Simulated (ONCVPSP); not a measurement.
PBEsol ONCV dataset for zirconium, scalar-relativistic all-electron reference.

ONCVPSP 4.0.1 was run on this input:

```
# ATOM AND REFERENCE CONFIGURATION
# atsym  z   nc   nv     iexc    psfile
  Zr 40.00    6    4  -116133      upf
#
#   n    l    f
    1    0    2.00
    2    0    2.00
    2    1    6.00
    3    0    2.00
    3    1    6.00
    3    2   10.00
    4    0    2.00
    4    1    6.00
    4    2    2.00
    5    0    1.00
#
# PSEUDOPOTENTIAL AND OPTIMIZATION
# lmax
    2
#
#   l,   rc,      ep,       ncon, nbas, qcut
    0    1.80    0.00    3    7    5.80
    1    1.70    0.00    4    7    7.90
    2    0.60    0.00    4    8   18.40
#
# LOCAL POTENTIAL
# lloc, lpopt,  rc(5),   dvloc0
    4    5    0.50   -1.00
#
# VANDERBILT-KLEINMAN-BYLANDER PROJECTORs
# l, nproj, debl
    0    2    2.70
    1    3    3.20
    2    2    0.60
#
# MODEL CORE CHARGE
# icmod, fcfact, rcfact
    1    0.35    0.00
#
# LOG DERIVATIVE ANALYSIS
# epsh1, epsh2, depsh
   -4.00    5.00    0.02
#
# OUTPUT GRID
# rlmax, drl
    6.00    0.01
#
# TEST CONFIGURATIONS
# ncnf
    4
# nvcnf
#   n    l    f
    4
    4    0    2.00
    4    1    6.00
    4    2    2.00
    5    0    2.00
#
    4
    4    0    2.00
    4    1    6.00
    4    2    2.00
    5    0    0.00
#
    4
    4    0    2.00
    4    1    6.00
    4    2    1.00
    5    0    0.00
#
    4
    4    0    1.00
    4    1    6.00
    4    2    2.00
    5    0    2.00
#
```

Command:

```bash
oncvpsp.x < Zr.dat > Zr.out
```

Output (shortened: citation, most of the input echo, consistency checks and plot data are left out):

```
[... start of the log left out ...]
    Energy error per electron        Cutoff
         Ha          eV             Ha
         0.01000     0.27211        8.17
         0.00100     0.02721       21.15
         0.00010     0.00272       26.55
         0.00001     0.00027       31.13

Calculating optimized projector #   3

 for l=   1

    Fraction of norm inside rc  0.092460
    Optimizing pswf for qcut=   7.91 a_B^-1,  ecut=  31.27 Ha
    Residual kinetic energy error=  1.10D-04 Ha

    Energy error per electron        Cutoff
         Ha          eV             Ha
         0.01000     0.27211       16.67
         0.00100     0.02721       25.47
         0.00010     0.00272       31.49
         0.00001     0.00027       47.74

   Wellstate for l =  2  n =  5
     eigenvalue =   0.2323
     asymptotic potential =   0.7323
     half-point radius =  5.4349

Calculating optimized projector #   1

 for l=   2

    Fraction of norm inside rc  0.025658
    Optimizing pswf for qcut=  18.42 a_B^-1,  ecut= 169.59 Ha
    Residual kinetic energy error=  6.18D-03 Ha
 ERROR pspot:  first pseudo wave function has node,          program will stop
 ERROR pspot: try changing psp parameters for this l
```

The run stopped because the optimised pseudo-wave of the first projector has a node, so the radial equation cannot be inverted for a potential.

The run took about 1.4 s on one core of a shared server CPU.
